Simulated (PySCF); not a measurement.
C2H3O (SMILES C[C]=O), doublet, geometry from GFN2-xTB.

The PySCF input:
```python
from pyscf import gto, scf, cc

mol = gto.Mole()
mol.atom = '''
    C    -0.982806   -0.640317    0.009182
    C     0.008928    0.456806    0.003562
    H    -0.514694   -1.629554   -0.005653
    H    -1.602347   -0.538696    0.898221
    H    -1.628027   -0.524487   -0.859623
    O     1.198543    0.474226   -0.013676
'''
mol.basis = '6-31g*'
mol.charge = 0
mol.spin = 1
mol.verbose = 4
mol.build()

mf = scf.UHF(mol)
mf.kernel()

mycc = cc.CCSD(mf)
mycc.direct = True
mycc.kernel()
et = mycc.ccsd_t()
print('E(CCSD(T)) = %.10f' % (mycc.e_tot + et))
mf.analyze()
```

Q: What does this run give for the MP2 correlation energy, number of basis functions, SCF-reference <S^2>, coupled-cluster correlation energy (without the perturbative part), total energy?

A: 
The MP2 correlation energy is -0.4152 Eh and the number of basis functions is 48. The SCF-reference <S^2> is 0.764 and the coupled-cluster correlation energy (without the perturbative part) comes out as -0.4373 Eh. The total energy is -152.7463 Eh.

These values belong to the state on which the SCF converged, which isn't shown to be the lowest.
